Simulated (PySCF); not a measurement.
(3S)-3-methyloxolane (C₅H₁₀O), SMILES C[C@H]1CCOC1.

The structure is a stationary point at r2SCAN-D4/def2-SVP. Other conformers were not sampled.

Two levels are set side by side: PBE/def2-TZVP (PySCF) and B3LYP/def2-TZVP (PySCF). Same geometry, gas phase. Differences are taken from unrounded values.

```tsv
quantity	B3LYP
orbital gap (eV)	7.58
highest occupied level (eV)	-6.81
lowest empty level (eV)	0.77
dipole moment (D)	1.81
mean polarisability (bohr³)	62.9
```

Problem. What does PBE give, and how far is it from B3LYP? (An estimate is asked for; the answer gives what the named calculation found.)

Solution. 
```tsv
quantity	PBE	PBE minus B3LYP
orbital gap (eV)	5.76	-1.81
highest occupied level (eV)	-5.46	1.36
lowest empty level (eV)	0.31	-0.46
dipole moment (D)	1.73	-0.09
mean polarisability (bohr³)	64.8	1.8
```

PBE's occupied levels lie high since its potential decays too fast outside the molecule; exact exchange lowers them and widens the gap. Differences between two approximate levels are no errors against the true value.

Rough cost on one machine, each run with all the roots and properties that it gave: B3LYP against PBE within a factor of 2.
